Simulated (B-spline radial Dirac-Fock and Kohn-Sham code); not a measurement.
# Magnetic form factor of the 4d shell of Fr⁴³⁺

System: Fr⁴³⁺, [Kr] 4d8.

Model: configuration-average Dirac-Fock orbitals. Program: a radial atomic solver. ⟨j_K⟩ is the integral of the 4d radial density with the spherical Bessel function j_K(4πsr), s = sin θ/λ.

```tsv
s (Å⁻¹)	⟨j0⟩	⟨j2⟩	⟨j4⟩
0	1.0000	0.0000	0.0000
0.04	0.9984	0.0006	0.0000
0.05	0.9975	0.0010	0.0000
0.06	0.9964	0.0014	0.0000
0.07	0.9952	0.0019	0.0000
0.09	0.9920	0.0032	0.0000
0.12	0.9858	0.0057	0.0000
0.15	0.9779	0.0088	0.0000
0.18	0.9684	0.0126	0.0001
0.23	0.9488	0.0203	0.0001
0.29	0.9197	0.0316	0.0004
0.37	0.8723	0.0498	0.0010
0.46	0.8088	0.0735	0.0022
0.58	0.7116	0.1081	0.0052
0.73	0.5788	0.1517	0.0118
0.92	0.4102	0.1986	0.0254
1.17	0.2186	0.2329	0.0512
1.47	0.0660	0.2256	0.0870
```

Radial moments of the shell: ⟨r²⟩ = 0.1343, ⟨r⁴⟩ = 0.02643, ⟨r⁶⟩ = 0.006866 in powers of bohr.

Values without a named source are computed, but for edge energies of neutral atoms, which are taken from tables.
